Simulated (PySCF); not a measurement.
# Vertical excitation energies

GeH2Me(OSiMe3), C4H14GeOSi.
Bonds: Ge1–C4, Ge1–O8, O8–Si9, Si9–C10, Si9–C11, Si9–C12. Hydrogens: H2, H3 on Ge1; H5, H6, H7 on C4; H13, H14, H15 on C10; H16, H17, H18 on C11; H19, H20, H21 on C12.

Method used: PySCF, TDDFT B3LYP/def2-SVPD, vertical, gas phase, core orbitals frozen in the response. Geometry: PBE0-D3(BJ)/def2-SVP, one conformer, isolated molecule. The B3LYP/def2-SVPD calculation is non-relativistic and has no spin–orbit coupling, an omission that weighs most on germanium.

```json
{"state": "S1", "E (eV)": "6.75", "λ (nm)": "183.6", "ν̃ (cm⁻¹)": "54470", "f": "0.020", "main configurations (H = HOMO, L = LUMO)": "H→L (92%)"}
{"state": "S2", "E (eV)": "7.00", "λ (nm)": "177.2", "ν̃ (cm⁻¹)": "56420", "f": "0.042", "main configurations (H = HOMO, L = LUMO)": "H-1→L (90%)"}
{"state": "S3", "E (eV)": "7.00", "λ (nm)": "177.0", "ν̃ (cm⁻¹)": "56490", "f": "0.0033", "main configurations (H = HOMO, L = LUMO)": "H→L+1 (83%)"}
{"state": "S4", "E (eV)": "7.25", "λ (nm)": "171.1", "ν̃ (cm⁻¹)": "58460", "f": "0.020", "main configurations (H = HOMO, L = LUMO)": "H-1→L+1 (70%), H→L+2 (20%)"}
{"state": "S5", "E (eV)": "7.26", "λ (nm)": "170.7", "ν̃ (cm⁻¹)": "58590", "f": "0.011", "main configurations (H = HOMO, L = LUMO)": "H→L+2 (71%), H-1→L+1 (19%)"}
{"state": "S6", "E (eV)": "7.52", "λ (nm)": "164.9", "ν̃ (cm⁻¹)": "60650", "f": "0.027", "main configurations (H = HOMO, L = LUMO)": "H-1→L+2 (86%)"}
{"state": "S7", "E (eV)": "7.65", "λ (nm)": "162.1", "ν̃ (cm⁻¹)": "61690", "f": "0.044", "main configurations (H = HOMO, L = LUMO)": "H→L+3 (82%), H-3→L (11%)"}
{"state": "S8", "E (eV)": "7.74", "λ (nm)": "160.3", "ν̃ (cm⁻¹)": "62400", "f": "0.050", "main configurations (H = HOMO, L = LUMO)": "H-2→L (48%), H-1→L+3 (38%)"}
{"state": "S9", "E (eV)": "7.91", "λ (nm)": "156.7", "ν̃ (cm⁻¹)": "63800", "f": "0.0096", "main configurations (H = HOMO, L = LUMO)": "H-3→L (28%), H-1→L+3 (21%), H-2→L (19%)"}
{"state": "S10", "E (eV)": "7.94", "λ (nm)": "156.2", "ν̃ (cm⁻¹)": "64020", "f": "0.0081", "main configurations (H = HOMO, L = LUMO)": "H-3→L (45%), H-1→L+3 (20%), H-2→L+1 (13%)"}
{"state": "S11", "E (eV)": "8.00", "λ (nm)": "155.0", "ν̃ (cm⁻¹)": "64500", "f": "0.035", "main configurations (H = HOMO, L = LUMO)": "H→L+4 (83%), H-2→L+1 (9%)"}
{"state": "S12", "E (eV)": "8.04", "λ (nm)": "154.3", "ν̃ (cm⁻¹)": "64810", "f": "0.0008", "main configurations (H = HOMO, L = LUMO)": "H-2→L+1 (56%), H-2→L (16%), H-1→L+3 (15%)"}
{"state": "S13", "E (eV)": "8.12", "λ (nm)": "152.8", "ν̃ (cm⁻¹)": "65460", "f": "0.067", "main configurations (H = HOMO, L = LUMO)": "H-3→L+1 (77%)"}
{"state": "S14", "E (eV)": "8.20", "λ (nm)": "151.2", "ν̃ (cm⁻¹)": "66130", "f": "0.0032", "main configurations (H = HOMO, L = LUMO)": "H-1→L+4 (92%)"}
{"state": "S15", "E (eV)": "8.26", "λ (nm)": "150.1", "ν̃ (cm⁻¹)": "66610", "f": "0.037", "main configurations (H = HOMO, L = LUMO)": "H→L+5 (85%)"}
```

Triplets, Tamm–Dancoff:

```
state  E (eV)  λ (nm)  main configurations (H = HOMO, L = LUMO)
   T1    6.52   190.2                    H→L (70%), H→L+1 (14%)
   T2    6.76   183.3                H-1→L (73%), H-1→L+1 (13%)
   T3    6.84   181.3                    H→L+1 (62%), H→L (23%)
   T4    7.07   175.5                H-1→L+1 (65%), H-1→L (21%)
```

The lowest singlet comes at 184 nm (652 kJ/mol) in the vacuum ultraviolet; it is weak; its leading configuration is HOMO→LUMO (92%). The strongest level in the table is S13 at 8.12 eV (153 nm, f = 0.067). S2/S3 lie within about 0.01 eV of each other. Löwdin shares by element: HOMO oxygen 35%, carbon 29% or more, silicon 12% (atoms not listed hold the other 24%); LUMO germanium 17%, carbon 15% or more, silicon 12% (atoms not listed hold the other 56%). Orbital energies (eV): HOMO-3 -8.65, HOMO-2 -8.53, HOMO-1 -7.72, HOMO -7.55, LUMO 0.14, LUMO+1 0.25, LUMO+2 0.55. Of the 15 states listed, 10 reach f = 0.01 and none stays under 0.0005. Weighted by f, the mean energy of these states is 7.69 eV. Singlets were solved by full linear response, triplets in the Tamm–Dancoff approximation.

The run took 63 s wall, 2.3 min CPU (grids of density and orbitals included) on Intel Xeon at 2.60 GHz, 2 threads, shared host with 128 logical CPUs at a one-minute load of 13, and the process peaked at 1.7 GiB of memory.

Without π bonds the low states may be Rydberg-like; a valence basis with one diffuse set may place them up to an eV too high.
